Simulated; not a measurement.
Reactions of `CB1CC1`.

Program: an electronic-structure code. Geometries: PBE0-D4/def2-TZVP. ΔE: electronic, gas phase. CBS: MP2 limit from def2 TZ/QZ plus the TZ coupled-cluster correction, frozen cores. This one scheme is used for every species, atoms too. DFT in def2-TZVPP. No spin–orbit coupling; open shells (•) take unrestricted orbitals. Spin–orbit coupling would lower the free atoms: a little for B, C. For Br, Ga outer-core shells are correlated without core-valence functions, so the limit isn't a true one: a few kJ/mol of doubt a bond, and 10 to 20 or more in all where bonds break to atoms. Scalar relativity is left out up to krypton. One conformer a species, not always the lowest.

| reaction | ωB97X-V (kJ/mol) | CCSD(T)/CBS(def2) (kJ/mol) |
| --- | --- | --- |
| `CB1CC1` + HBr → `BrB1CC1` + CH₄ | -73 | -78 |
| `CB1CC1` → B• + 3 C• + 7 H• | 4343 | 4314 |
| `CB1CC1` + `[CH3][GaH2]` → `[CH3][GaH][B]1CC1` + CH₄ | -7 | -17 |
| `CB1CC1` → `BC1CC1` | 19 | 17 |
| `CB1CC1` + HCl → `ClB1CC1` + CH₄ | -81 | -82 |
| `CB1CC1` + `[OH][AlH2]` → `[AlH2][O]B1CC1` + CH₄ | -122 | -123 |
| `CB1CC1` + H–F → `FB1CC1` + CH₄ | -120 | -114 |
| `CB1CC1` + H₂O → `OB1CC1` + CH₄ | -121 | -117 |

Largest T1 diagnostic: 0.014, for B•.

Wall-clock times of runs on species here (2 to 13 atoms): PBE0-D4/def2-TZVPP single point (15 runs), 0.15 to 5.5 s each; PBE0-D4/def2-TZVP vibrational analysis (14 runs), 0.8 s to 4 min each. They ran on 2 to 4 threads of various AMD EPYC and Arm Neoverse processors (where recorded). Some hosts were shared, and the program was a development build.
